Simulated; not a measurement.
A set of 12 reactions (redistribution), with CCSD(T)/CBS values in kJ/mol:

```
                                                                                     reaction      ΔE
                    `NBO[SiH3]` + `C[O][Ga]([Cl])[Cl]` → `[SiH3]OBCl` + `C[O][Ga]([NH2])[Cl]`    89.0
                              `N[Si](O)(O)[TeH]` + `NC=[Se]` → `[Se]=C[TeH]` + `N[Si](N)(O)O`    19.3
                            `[NH2][AlH][CH2]Cl` + `O[SiH2]S` → `[AlH2][CH2]Cl` + `N[SiH](O)S`    43.1
                                `O[SiH2]N[SiH](O)F` + `BSC=C` → `O[SiH](F)N[SiH3]` + `C=CSBO`     5.0
                                  `[F][InH2]` + `B[N](C)[GeH3]` → `C[N]([GeH3])[InH2]` + `BF`    54.6
         `[NH2][Al]([OH])[CH]=O` + `FB(F)C[SiH3]` → `[NH2][Al]([OH])[CH2][SiH3]` + `O=CB(F)F`     8.6
                              `B[SiH](F)[SeH]` + `F[SiH2]Cl` → `B[SiH2]Cl` + `F[SiH](F)[SeH]`     7.1
                                           `C[S][ZnH]` + `CC(Br)BS` → `C[S][Zn][Br]` + `CCBS`  -196.2
                                                      `SCBCl` + `BC1CO1` → `BCS` + `ClBC1CO1`     5.2
    `O[Si](O)(Cl)[SiH](Cl)Cl` + `C#C[SiH](F)Cl` → `C#C[SiH](Cl)Cl` + `O[Si](O)(Cl)[SiH](F)Cl`    10.2
                          `[F][Sn][Cl]` + `CO[SiH2][SnH3]` → `C[O][Sn][F]` + `Cl[SiH2][SnH3]`    46.1
`C[CH2][Al]([OH])[OH]` + `[CH3][In]([OH])[F]` → `C[CH2][Al]([CH3])[OH]` + `[OH][In]([OH])[F]`   117.7
```

Computed with an electronic-structure code on PBE0-D4/def2-TZVP structures; ΔE is electronic, products minus reactants. CCSD(T)/CBS is the MP2 limit (def2-TZVPP, def2-QZVPP) plus CCSD(T) − MP2 in def2-TZVPP, frozen cores. This one scheme is used for every species. DFT in def2-TZVPP. B3LYP here is the variant with VWN-RPA as its local correlation; programs differ in this. def2 core potentials past Kr. For Br, Ga, Ge, In, Se, Sn, Te outer-core shells are correlated without core-valence functions, which leaves a few kJ/mol of doubt a bond. Scalar relativity is left out up to krypton. Each species was taken in one conformer, which may not be the lowest. Close contacts that the SMILES don't draw, and that count in the energies: Cl···Al 2.70 Å in `[NH2][AlH][CH2]Cl`; Se···B 2.25 Å in `B[SiH](F)[SeH]`.

Q: Give the mean, mean absolute and largest difference (level minus CCSD(T)/CBS, kJ/mol) for: PBE-D4, r2SCAN-D4, PBE0-D4, B3LYP-D4, ωB97X-V, ωB97M-V, B2PLYP, PBE, r2SCAN, B3LYP, MP2/def2-TZVPP, HF/def2-QZVPP, MP2/def2-QZVPP, HF/CBS(def2). (Estimate.)

A: Computed: 
| level | mean | mean absolute | largest |
| --- | --- | --- | --- |
| PBE-D4 | 6.1 | 9.8 | 27.6 |
| r2SCAN-D4 | 5.2 | 6.1 | 15.9 |
| PBE0-D4 | 4.9 | 6.8 | 25.0 |
| B3LYP-D4 | 4.0 | 5.0 | 12.6 |
| ωB97X-V | 2.4 | 4.9 | 20.8 |
| ωB97M-V | 3.8 | 4.7 | 17.3 |
| B2PLYP | 2.5 | 3.1 | 8.1 |
| PBE | 6.0 | 9.7 | 26.0 |
| r2SCAN | 5.1 | 6.0 | 15.6 |
| B3LYP | 3.9 | 5.3 | 14.7 |
| MP2/def2-TZVPP | 1.7 | 3.9 | 12.8 |
| HF/def2-QZVPP | -2.0 | 15.0 | -55.3 |
| MP2/def2-QZVPP | 0.9 | 2.9 | 9.3 |
| HF/CBS(def2) | -2.0 | 15.1 | -55.4 |

The largest T1 diagnostic in the set is 0.017, for `C[O][Sn][F]` (customary mark 0.02).

CCSD(T)/CBS is a level of theory with its own doubt, and the functionals carry their triple-zeta basis error, so these figures describe this set and don't rank the functionals.

Wall-clock times of runs on species here (3 to 14 atoms): PBE-D4/def2-TZVPP single point (48 runs), 0.4 to 15 s each on 2 to 4 threads, plus one NVIDIA H100 GPU for 4 of the runs; B3LYP-D4/def2-TZVPP single point (48 runs), 0.45 to 17 s each on 2 to 4 threads, plus one NVIDIA H100 GPU for 4 of the runs; wB97X-V/def2-TZVPP single point (48 runs), 0.95 to 19 s each on 2 to 4 threads, plus one NVIDIA H100 GPU for 4 of the runs; CCSD(T)/def2-QZVPP single point (6 runs), 4.8 to 46 s each on 2 threads, plus one NVIDIA H100 GPU for 4 of the runs; PBE0-D4/def2-TZVP relaxation (48 runs), 1.9 s to 2.2 min each on 2 to 4 threads, plus one NVIDIA H100 GPU for 6 of the runs; PBE0-D4/def2-TZVP vibrational analysis (38 runs), 2.1 s to 4.8 min each on 2 to 4 threads, plus one NVIDIA H100 GPU for 2 of the runs. They ran on various AMD EPYC, Arm Neoverse and Intel Xeon processors (where recorded). Some hosts and some GPUs were shared with other jobs. The program was a development build.
